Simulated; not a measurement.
Reactions of C3H7BO2, SMILES `CBOC(C)=O`.

Isolated molecules relaxed with PBE0-D4/def2-TZVP; ΔE leaves out vibrations. CCSD(T)/CBS is the MP2 limit (def2-TZVPP, def2-QZVPP) plus CCSD(T) − MP2 in def2-TZVPP, frozen cores. This one scheme is used for every species. Functionals use def2-TZVPP. No spin–orbit coupling; open shells (•) take unrestricted orbitals. Each species was taken in one conformer, which may not be the lowest. Close contacts that the SMILES don't draw, and that count in the energies: H···Al 1.95 Å in `CB[NH][AlH2]`.

```csv
reaction,CCSD(T)/CBS(def2) (kcal/mol)
`CBOC(C)=O` + `[NH2][AlH2]` → `CB[NH][AlH2]` + `CC(=O)O`,-1.1
`CBOC(C)=O` → `C[C]=O`• + `CB[O]`•,93.4
`CBOC(C)=O` + CH₃NH₂ → `CBNC` + `CC(=O)O`,-9.0
`CBOC(C)=O` + H₂ → `CBOC=O` + CH₄,-8.6
`CBOC(C)=O` + `O=CO` → `CBOC=O` + `CC(=O)O`,?
`CBOC(C)=O` + `N[SiH3]` → `CBN[SiH3]` + `CC(=O)O`,-5.3
`CBOC(C)=O` → `CBC` + `O=C=O`,?
`CBOC(C)=O` + `CCO` → `CBOCC` + `CC(=O)O`,-9.6
`CBOC(C)=O` + H₂ → `BOC(C)=O` + CH₄,-3.2
`CBOC(C)=O` + H–F → `CC(=O)OBF` + CH₄,?
```

(1) Fill in the missing values. (Estimate.)

Largest T1 diagnostic: 0.032, for `CB[O]`•, so its coupled-cluster energy is less sure.

Results:

(1) Computed: `CBOC(C)=O` + `O=CO` → `CBOC=O` + `CC(=O)O`: +0.3 kcal/mol; `CBOC(C)=O` → `CBC` + `O=C=O`: +21.2 kcal/mol; `CBOC(C)=O` + H–F → `CC(=O)OBF` + CH₄: -33.8 kcal/mol.

Wall times of runs on species here (2 to 14 atoms): PBE0-D4/def2-TZVPP single point (21 runs), 0.05 to 4.7 s each; PBE0-D4/def2-TZVP vibrational analysis (21 runs), 0.15 s to 5 min each. They ran on 2 to 4 threads of various AMD EPYC, Arm Neoverse and Intel Xeon processors (where recorded). Some hosts were shared, and the program was a development build.
